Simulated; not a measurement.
System: SnH2Cl, charge 0, doublet. SnH2Cl (SMILES [Cl][SnH2], doublet).
B3LYP-D3(BJ)/def2-TZVP minimum from the program:
```xyz
4

Sn    -0.2951     0.4516     0.1895
Cl     0.8377    -1.4735    -0.6029
H      0.0947     1.6914    -0.9581
H      0.4222     0.7761     1.7341
```
Charge 0, spin multiplicity 2.

Total energies in def2-SVP, 13 correlated electrons, 14 frozen orbitals. UHF or UKS for unpaired electrons; spin-orbit terms are left out. Cores are frozen in correlated methods (noble-gas shells, and filled d and f shells in the p block). Past Kr the def2 sets carry scalar-relativistic core potentials. Spin-orbit terms, left out, reach several kcal/mol for Br and I, and more for heavier atoms.

| method | program | energy (Eh) | minus CCSDTQ (mEh) |
|---|---|---|---|
| HF | unnamed code | -673.87149 | 239.39 |
| MP2 | unnamed code | -674.07494 | 35.94 |
| CCSD | unnamed code | -674.10483 | 6.05 |
| CCSD(T) | unnamed code | -674.10967 | 1.20 |
| CCSDT(Q) | unnamed code | -674.11088 | 0.00 |
| CCSDTQ | unnamed code | -674.11088 | 0.00 |

Rough core times of the program's runs on a shared machine: CCSD(T) under 20 s, CCSDT(Q) 60 s, CCSDTQ 60 min.
